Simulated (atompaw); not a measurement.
**iron (Fe): PAW (atompaw) pseudisation with LDA (PW92), scalar-relativistic reference atom.**

atompaw 4.2.0.5 input, output lines left out:

```
Fe 26
LDA-PW scalarrelativistic loggrid 1500 logderivrange -3 5 201
4 4 3 0 0 0
4 1 0
3 2 6
0 0 0
c
c
c
v
c
c
v
v
2
3.00 2.25 2.30 2.55
y
0.05
n
y
0.45
n
y
0.4
n
custom rrkj vanderbiltortho sinc
3 0 ultrasoft
2.50
2.50
3.00
3.00
1.05
1.05
```

All-electron outer shells of the reference configuration (LDA (PW92), scalar-relativistic, ld1.x):

```tsv
shell	level (eV)	outermost node (bohr)	outermost maximum (bohr)
3s	-93.51	0.33	0.70
3p	-59.93	0.30	0.72
3d	-7.75	–	0.71
4s	-5.48	1.01	2.38
4p	-1.43	1.10	3.29
```

Results:

```json
{
  "Cutoffs needed": "100 Ry and 160 Ry (the cutoffs (Ry, on a coarse ladder) from which the occupation-weighted sum of valence levels, in a spherical-Bessel basis at the reference potential, stays within 10 and 1 mRy of its value at 400 Ry)",
  "Ghost test": "no extra level below or beside the all-electron valence levels (s, p, d, f tested) (spherical-Bessel basis up to 400 Ry, 20 bohr box)",
  "Lowest eigenvalue of the overlap operator": "0.39 (s channel)",
  "Overlap eigenvalues printed by atompaw (projector basis)": "0.099, 0.285, 1.4, 236, 484, 1.62e+05",
  "Share of each valence orbital outside the PAW sphere": "4s 42 %, 4p 73 %, 3d 2 %"
}
```

Generation and tests took about 5.3 s on one core of a shared server CPU.
